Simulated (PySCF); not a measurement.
## Two structures, one formula

The two ends of one reaction step of CH6AlFS, closed shell (PBE0-D4/def2-TZVP).

A:

| atom | x (Å) | y (Å) | z (Å) |
| --- | --- | --- | --- |
| Al1 | 0.0557 | 0.2208 | 0.5877 |
| H2 | -1.2756 | -1.4183 | -0.6674 |
| C3 | 1.4781 | 0.1571 | -0.7195 |
| F4 | -0.0896 | -0.9456 | 1.7521 |
| H5 | -1.6646 | -0.7836 | -0.7806 |
| S6 | -1.2746 | 1.9425 | 0.7779 |
| H7 | 1.2047 | 0.6884 | -1.6349 |
| H8 | 1.7347 | -0.8720 | -0.9831 |
| H9 | 2.3840 | 0.6293 | -0.3279 |
| H10 | -1.9149 | 1.4081 | 1.8326 |

B:

| atom | x (Å) | y (Å) | z (Å) |
| --- | --- | --- | --- |
| Al1 | 0.0859 | -0.9026 | 0.0179 |
| H2 | -0.3372 | -1.9956 | -1.0562 |
| C3 | 1.5671 | 0.3408 | -0.2473 |
| F4 | -0.3241 | -1.2716 | 1.5998 |
| H5 | -2.7914 | -0.2391 | 0.1631 |
| S6 | -1.9187 | 0.6581 | -0.3268 |
| H7 | 1.5700 | 0.7604 | -1.2581 |
| H8 | 2.5260 | -0.1713 | -0.1144 |
| H9 | 1.5523 | 1.1730 | 0.4629 |
| H10 | -1.7770 | 1.2623 | 0.8662 |

PySCF 2.14 with density fitting (its default auxiliary sets; JK sets also for MP2 and CCSD(T)); basis: def2-TZVPP; cores frozen in the correlated methods. B3LYP uses VWN-RPA correlation.

Problem. Which structure is lower at CCSD(T), and by how much? (An estimate is asked for; the value comes from the calculation.)

Solution. Computed: A, by 0.519 eV (electronic energy, against the other). By their contacts, A is a complex of CH₄AlFS ([CH3][Al]([F])[SH]) + H₂ and B is CH₆AlFS ([CH3][AlH]([F])[SH2]).

All methods give the same order:

```tsv
method	E(B) − E(A) (eV)
SPW92	0.447
PBE-D4	0.538
r2SCAN-D4	0.563
PBE0-D4	0.518
B3LYP-D4	0.519
BHLYP-D4	0.490
wB97M-V	0.527
HF	0.473
MP2	0.595
CCSD	0.498
CCSD(T)	0.519
```

The T1 diagnostic stays at or below 0.011.

Labels in which every atom is bracketed show which atoms are joined, not bond orders.

For scale, one of the runs: CCSD(T)/def2-TZVPP, 230 basis functions, launched by `OMP_NUM_THREADS=4 python run.py`. Hardware: 4 CPU threads of an Intel Xeon, shared host. Wall time 17 min; peak host memory 3.9 GiB.
